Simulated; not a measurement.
Consider the formal loss of a carbene: `C[Si](Cl)(Cl)I` → `[CH2]` (triplet) + `Cl[SiH](Cl)I`.

Computed with an electronic-structure code on PBE0-D4/def2-TZVP structures; ΔE is electronic, products minus reactants. CCSD(T)/CBS adds triple-zeta CCSD(T) − MP2 to the extrapolated MP2 energy (def2 sets, frozen cores). This one scheme is used for every species. Functionals use def2-TZVPP. B3LYP here is the variant with VWN-RPA as its local correlation; programs differ in this. HSE06 is defined as in plane-wave codes. Triplets are unrestricted, without spin–orbit coupling. def2 core potentials past Kr. For I outer-core shells are correlated without core-valence functions, which leaves a few kJ/mol of doubt a bond.

`C[Si](Cl)(Cl)I`:

Z-matrix (Å, degrees):
```
C
Si 1 1.845
H 1 1.091 2 110.0
H 1 1.092 2 109.6 3 -120.0
H 1 1.092 2 109.9 3 120.1
Cl 2 2.042 1 110.2 3 60.4
Cl 2 2.042 1 110.1 3 179.5
I 2 2.430 1 110.9 3 -60.1
```

`[CH2]` (triplet):

Cartesian coordinates in Å:
```
C 0.073 -0.262 -0.045
H 0.485 0.130 0.872
H -0.557 0.132 -0.827
```

`Cl[SiH](Cl)I`:

Cartesian coordinates in Å:
```
Cl 0.470 0.977 -1.714
Si -0.132 0.063 0.001
Cl 0.552 1.120 1.598
I 0.713 -2.200 0.077
H -1.603 0.041 0.038
```

```json
{"level": "LDA (SPW92)", "ΔE (kcal/mol)": "135.4", "difference from CCSD(T)/CBS": "16.9"}
{"level": "PBE-D4", "ΔE (kcal/mol)": "119.8", "difference from CCSD(T)/CBS": "1.3"}
{"level": "revPBE-D4", "ΔE (kcal/mol)": "116.7", "difference from CCSD(T)/CBS": "-1.8"}
{"level": "BLYP-D4", "ΔE (kcal/mol)": "116.4", "difference from CCSD(T)/CBS": "-2.1"}
{"level": "r2SCAN-D4", "ΔE (kcal/mol)": "113.6", "difference from CCSD(T)/CBS": "-4.9"}
{"level": "B97M-V", "ΔE (kcal/mol)": "119.3", "difference from CCSD(T)/CBS": "0.8"}
{"level": "B3LYP-D4", "ΔE (kcal/mol)": "116.6", "difference from CCSD(T)/CBS": "-1.9"}
{"level": "r2SCANh-D4", "ΔE (kcal/mol)": "113.2", "difference from CCSD(T)/CBS": "-5.3"}
{"level": "r2SCAN0-D4", "ΔE (kcal/mol)": "112.6", "difference from CCSD(T)/CBS": "-5.9"}
{"level": "HSE06-D4", "ΔE (kcal/mol)": "118.1", "difference from CCSD(T)/CBS": "-0.4"}
{"level": "BHLYP-D4", "ΔE (kcal/mol)": "114.0", "difference from CCSD(T)/CBS": "-4.5"}
{"level": "ωB97X-V", "ΔE (kcal/mol)": "120.6", "difference from CCSD(T)/CBS": "2.1"}
{"level": "ωB97M-V", "ΔE (kcal/mol)": "119.5", "difference from CCSD(T)/CBS": "1.0"}
{"level": "B2PLYP", "ΔE (kcal/mol)": "115.5", "difference from CCSD(T)/CBS": "-3.0"}
{"level": "PBE-QIDH", "ΔE (kcal/mol)": "117.7", "difference from CCSD(T)/CBS": "-0.8"}
{"level": "PBE", "ΔE (kcal/mol)": "117.6", "difference from CCSD(T)/CBS": "-0.9"}
{"level": "revPBE", "ΔE (kcal/mol)": "111.3", "difference from CCSD(T)/CBS": "-7.2"}
{"level": "r2SCAN", "ΔE (kcal/mol)": "113.0", "difference from CCSD(T)/CBS": "-5.5"}
{"level": "r2SCANh", "ΔE (kcal/mol)": "112.5", "difference from CCSD(T)/CBS": "-6.0"}
{"level": "r2SCAN0", "ΔE (kcal/mol)": "111.9", "difference from CCSD(T)/CBS": "-6.6"}
{"level": "HSE06", "ΔE (kcal/mol)": "116.2", "difference from CCSD(T)/CBS": "-2.3"}
{"level": "BHLYP", "ΔE (kcal/mol)": "111.1", "difference from CCSD(T)/CBS": "-7.4"}
{"level": "CAM-B3LYP", "ΔE (kcal/mol)": "115.4", "difference from CCSD(T)/CBS": "-3.1"}
{"level": "LC-ωPBE", "ΔE (kcal/mol)": "115.6", "difference from CCSD(T)/CBS": "-2.9"}
{"level": "RPA@PBE/def2-TZVPP", "ΔE (kcal/mol)": "112.8", "difference from CCSD(T)/CBS": "-5.7"}
{"level": "HF/def2-SVP", "ΔE (kcal/mol)": "82.4", "difference from CCSD(T)/CBS": "-36.1"}
{"level": "MP2/def2-SVP", "ΔE (kcal/mol)": "115.2", "difference from CCSD(T)/CBS": "-3.3"}
{"level": "CCSD/def2-SVP", "ΔE (kcal/mol)": "109.8", "difference from CCSD(T)/CBS": "-8.7"}
{"level": "CCSD(T)/def2-SVP", "ΔE (kcal/mol)": "111.8", "difference from CCSD(T)/CBS": "-6.7"}
{"level": "HF/def2-TZVPP", "ΔE (kcal/mol)": "81.4", "difference from CCSD(T)/CBS": "-37.1"}
{"level": "MP2/def2-TZVPP", "ΔE (kcal/mol)": "119.6", "difference from CCSD(T)/CBS": "1.1"}
{"level": "SCS-MP2/def2-TZVPP", "ΔE (kcal/mol)": "118.6", "difference from CCSD(T)/CBS": "0.1"}
{"level": "CCSD/def2-TZVPP", "ΔE (kcal/mol)": "112.6", "difference from CCSD(T)/CBS": "-5.9"}
{"level": "CCSD(T)/def2-TZVPP", "ΔE (kcal/mol)": "115.5", "difference from CCSD(T)/CBS": "-3.0"}
{"level": "HF/def2-QZVPP", "ΔE (kcal/mol)": "81.3", "difference from CCSD(T)/CBS": "-37.2"}
{"level": "MP2/def2-QZVPP", "ΔE (kcal/mol)": "121.3", "difference from CCSD(T)/CBS": "2.8"}
{"level": "SCS-MP2/def2-QZVPP", "ΔE (kcal/mol)": "120.6", "difference from CCSD(T)/CBS": "2.1"}
{"level": "HF/CBS(def2)", "ΔE (kcal/mol)": "81.3", "difference from CCSD(T)/CBS": "-37.2"}
{"level": "MP2/CBS(def2)", "ΔE (kcal/mol)": "122.6", "difference from CCSD(T)/CBS": "4.1"}
{"level": "CCSD/CBS(def2)", "ΔE (kcal/mol)": "115.5", "difference from CCSD(T)/CBS": "-3.0"}
{"level": "CCSD(T)/CBS", "ΔE (kcal/mol)": "118.5", "difference from CCSD(T)/CBS": "0"}
```

Task: What do rigid-rotor, harmonic-oscillator terms from PBE0-D4/def2-TZVP frequencies (298.15 K, 1 bar) make of the CCSD(T)/CBS value? (An estimate is asked.)

Result: the program gave: ΔZPE = -7.0 kcal/mol, ΔH = +112.6 kcal/mol, ΔS = 160 J/(mol·K), ΔG = +101.2 kcal/mol. Open shells count their whole term as degenerate.

Largest T1 diagnostic among the species: 0.011.

From PBE to PBE0 (25 % exact exchange), in def2-TZVPP and without D4, ΔE moves by −1.6 kcal/mol. At CCSD(T), def2-SVP lies −6.7 kcal/mol from the extrapolated value and def2-TZVPP −3.0 kcal/mol.

CCSD(T)/CBS has its own doubt, a few kJ/mol and more with outer-core shells, so smaller differences from it don't rank the levels.

Wall-clock times of runs on species here (3 to 8 atoms): LC-wPBE/def2-TZVPP single point, 0.55 s on 2 threads; CCSD(T)/def2-SVP single point (3 runs), 0.46 to 3.2 s each on 2 to 4 threads; r2SCAN0-D4/def2-TZVPP single point (3 runs), 0.81 to 7 s each on 2 to 4 threads; B97M-V/def2-TZVPP single point (3 runs), 1.1 to 9 s each on 2 to 4 threads; wB97M-V/def2-TZVPP single point (3 runs), 1.6 to 14 s each on 2 to 4 threads; PBE0-D4/def2-TZVP vibrational analysis (3 runs), 1.9 to 96 s each on 2 to 4 threads. They ran on AMD EPYC 7R13 or Intel Xeon Platinum 8581C (where recorded). Some hosts were shared, so the times are rough. The program was a development build.
